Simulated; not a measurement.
Values are calculated unless marked as measured or tabulated.
Species: the lawrencium ion Lr2+. Configuration: [Rn] 5f14 7s1. Level of theory: scalar-relativistic Kohn-Sham, r2SCAN, spin-polarised, spherical densities, finite nucleus; open shells are filled with parallel spins first (spin-orbit coupling, left out, can overturn this in heavy ions); meta-GGA in the generalised Kohn-Sham scheme; Fermi nuclear charge, rms radius 5.95 fm (estimated from 0.836 A^(1/3) + 0.57 fm); hard spherical wall at 20 bohr (a radial shooting solver on a logarithmic mesh with Libxc functionals).

Radial electron density D(r) = 4 pi r^2 rho(r):

```
   r/bohr * D(r) (the largest magnitude, 209, reaches the edge; | marks zero)
 0.001456 |               *
 0.001708 |                  *
 0.002005 |                     *
 0.002334 |                        *
 0.002739 |                            *
 0.003214 |                               *
 0.003742 |                                  *
 0.004391 |                                     *
 0.005153 |                                       *
 0.005998 |                                        *
 0.007039 |                                        *
 0.008195 |                                       *
 0.009617 |                                     *
  0.01129 |                                    *
  0.01314 |                                  *
  0.01542 |                                  *
  0.01809 |                                    *
  0.02106 |                                        *
  0.02472 |                                              *
  0.02901 |                                                   *
  0.03377 |                                                      *
  0.03963 |                                                     *
  0.04613 |                                                  *
  0.05414 |                                             *
  0.06353 |                                           *
  0.07396 |                                             *
  0.08679 |                                                  *
   0.1018 |                                                     *
   0.1186 |                                                  *
   0.1391 |                                          *
    0.162 |                                   *
   0.1901 |                                   *
   0.2231 |                                       *
   0.2597 |                                        *
   0.3047 |                                 *
   0.3576 |                      *
   0.4163 |                *
   0.4886 |              *
   0.5733 |              *
   0.6675 |             *
   0.7833 |          *
   0.9119 |       *
     1.07 |     *
    1.256 |   *
    1.462 |  *
    1.716 | *
    2.013 |*
    2.344 |*
     2.75 *
    3.228 *
    3.757 *
    4.409 *
    5.133 *
    6.024 *
    7.069 *
     8.23 *
```

D(r) has 5 maxima, at r = 0.00666, 0.0357, 0.102, 0.244, 0.560 bohr, and minima at 0.0143, 0.0630, 0.175, 0.485 bohr, inside which lie 1.81, 10.65, 30.21, 63.07 electrons.

Cost: the run behind this took 0.34 s of wall time on one thread (processor not recorded).
